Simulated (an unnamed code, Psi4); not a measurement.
Here is a job for Psi4.
```
memory 2 GB

molecule {
1 1
Si    1.62280007    0.32618067   -0.17623239
C     0.09040904   -0.65242915   -0.48398926
Si   -1.58603778   -0.01079741    0.38995430
H     2.51182402    0.05970320    0.94661269
H     2.00416292    1.46640307   -0.99879399
H    -0.13260622   -0.69193655   -1.55384696
H     0.22063429   -1.68534582   -0.14905943
H    -2.60247708   -0.97497741   -0.00818832
H    -1.78291980    1.33434507   -0.14118041
H    -1.27574459   -0.00898211    1.81628538
}

set {
  basis sto-3g
  freeze_core true
  mp2_type conv
  scf_type pk
  puream true
  d_convergence 1e-8
}

energy('mp2')
print_variables()
```

Give the equivalent unnamed-code input.

One answer among several that fit: 
Unnamed-code input:
```yaml
crystal:
  periodic: [false, false, false]
  atoms:
    - {symbol: Si, position_ang: [1.62280007, 0.32618067, -0.17623239]}
    - {symbol: C, position_ang: [0.09040904, -0.65242915, -0.48398926]}
    - {symbol: Si, position_ang: [-1.58603778, -0.01079741, 0.38995430]}
    - {symbol: H, position_ang: [2.51182402, 0.05970320, 0.94661269]}
    - {symbol: H, position_ang: [2.00416292, 1.46640307, -0.99879399]}
    - {symbol: H, position_ang: [-0.13260622, -0.69193655, -1.55384696]}
    - {symbol: H, position_ang: [0.22063429, -1.68534582, -0.14905943]}
    - {symbol: H, position_ang: [-2.60247708, -0.97497741, -0.00818832]}
    - {symbol: H, position_ang: [-1.78291980, 1.33434507, -0.14118041]}
    - {symbol: H, position_ang: [-1.27574459, -0.00898211, 1.81628538]}
basis:
  gaussian:
    orbitals: STO-3G
total_charge: 1
magnetization: {spin_polarized: false}
correlation: {method: mp2, electrons: outside_noble_gas}
accuracy: high
```

Both were run: Psi4 gave -612.623917 Eh and the unnamed code -612.623917 Eh, 0.000 mEh apart.
